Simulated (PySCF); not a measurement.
Order these species by their calculated properties.

All species are isolated and taken at one optimised geometry, non-relativistic unless stated. Electronic properties by PySCF.

The conformers computed, where there is a choice (atom-mapped SMILES and torsion angles):
- `[CH3:1][NH:2][SiH2:3][Si:4]([CH3:5])([SiH3:6])[SiH3:7]`: C1–N2–Si3–Si4 174°, N2–Si3–Si4–C5 171°
- `[CH2:1]=[CH:2][O:3]/[CH:4]=[CH:5]/[C:6](=[CH2:7])[SiH2:8][CH3:9]`: C1–C2–O3–C4 -179°, C2–O3–C4–C5 -179°, C4–C5–C6–C7 180°, C5–C6–Si8–C9 179°
- `[H]/[N:9]=[CH:8]\[C@H:6]([SiH2:5][C:4]#[C:3][C:2]#[N:1])[SiH3:7]`: C4–Si5–C6–Si7 65°, Si5–C6–C8–N9 -119°
- `[CH2:1]=[CH:2][CH2:3][S-:4]`: C1–C2–C3–S4 -107°
- `[CH3:1][C:2](=[O:3])[O:4][SiH2:5][SiH2:6][O:7][SiH3:8]`: C1–C2–O4–Si5 179°, C2–O4–Si5–Si6 0°, O4–Si5–Si6–O7 180°
- `[CH3:1]/[CH:2]=[C:3](\[SiH3:4])[CH:5]1[CH2:6][C:7](=[O:8])[CH2:9]1`: C2–C3–C5–C6 -27°
- `[CH3:1][CH2:2][C:3]1=[C:4]([CH2:5][CH:6]=[O:7])[CH2:8][SiH2:9]1`: C1–C2–C3–C4 -116°, C3–C4–C5–C6 87°, C4–C5–C6–O7 106°
- `[CH:1]#[C:2][C@:3]([CH3:4])([CH:5]=[O:6])[CH2:7][CH2:8][SiH3:9]`: C2–C3–C5–O6 -144°, C2–C3–C7–C8 55°, C3–C7–C8–Si9 179°
- `[CH:1]#[C:2][C:3]#[C:4][Si@H:5]([N:6]=[CH2:7])[SiH2:8][NH2:9]`: C4–Si5–N6–C7 -16°, C4–Si5–Si8–N9 22°, H–N9–Si8–Si5 179°, H–N9–Si8–Si5 -41°
- `[CH:1]#[C:2][C:3](=[O:4])[O:5][Si@@H:6]([CH3:7])[CH2:8][SiH3:9]`: C2–C3–O5–Si6 180°, C3–O5–Si6–C7 65°, O5–Si6–C8–Si9 53°

The conformers of `C1=C[Si@]2(CC1)CCOC2` and `C(=C1CC1)[C@H]1COC[SiH2]1` aren't listed.

Problem. Rank by HOMO–LUMO gap, lowest first (PBE0/pcSseg-1 at GFN2-xTB geometries).
A. `C(=C1CC1)[C@H]1COC[SiH2]1`
B. `C1OC[Si@]2(C1)CCC=C2`
C. `C=CO/C=C/C(=C)[SiH2]C`
D. `CN[SiH2][Si](C)([SiH3])[SiH3]`

Solution. C (5.29 eV), D (5.96 eV), B (6.71 eV), A (6.87 eV).

Problem. By how much do the two ends of that ranking differ?

Solution. By 1.58 eV, between `C(=C1CC1)[C@H]1COC[SiH2]1` and `C=CO/C=C/C(=C)[SiH2]C`.

Problem. Rank by smallest rotational constant, lowest first (GFN2-xTB).
A. `CCC1=C(CC=O)C[SiH2]1`
B. `C(=O)(O[SiH2][SiH2]O[SiH3])C`
C. `C(C=C)[S-]`
D. `[H]/N=C\[C@@H]([SiH3])[SiH2]C#CC#N`
E. `C/C=C(\[SiH3])C1CC(=O)C1`

Solution. B (0.436 GHz), D (0.532 GHz), E (0.628 GHz), A (0.729 GHz), C (2.997 GHz).

Problem. Rank by dipole moment, lowest first (PBE0/pcSseg-1 at GFN2-xTB geometries).
A. `C=CO/C=C/C(=C)[SiH2]C`
B. `C#CC#C[Si@H](N=C)[SiH2]N`
C. `CN[SiH2][Si](C)([SiH3])[SiH3]`
D. `C/C=C(\[SiH3])C1CC(=O)C1`
E. `C#C[C@](C)(C=O)CC[SiH3]`
F. `CC(=O)O[SiH2][SiH2]O[SiH3]`
G. `C(#N)C#C[SiH2][C@H]([SiH3])/C=N\[H]`

Solution. C (0.76 D), A (1.09 D), F (1.81 D), B (2.24 D), E (2.50 D), D (3.21 D), G (5.31 D).

Problem. Rank by HOMO energy, lowest first (PBE0/pcSseg-1 at GFN2-xTB geometries).
A. `CC(=O)O[SiH2][SiH2]O[SiH3]`
B. `CCC1=C(CC=O)C[SiH2]1`
C. `C#CC(=O)O[Si@@H](C)C[SiH3]`
D. `C/C=C(\[SiH3])C1CC(=O)C1`

Solution. C (-8.31 eV), A (-7.92 eV), D (-7.16 eV), B (-7.03 eV).

Cost: 12 timed runs behind this (PBE0/pcSseg-1 NMR shielding; inputs of 9 to 22 atoms) needed 13 s to 1.7 min of wall time each (median 65 s), on one thread of various Arm Neoverse processors. The hosts were shared with other jobs.
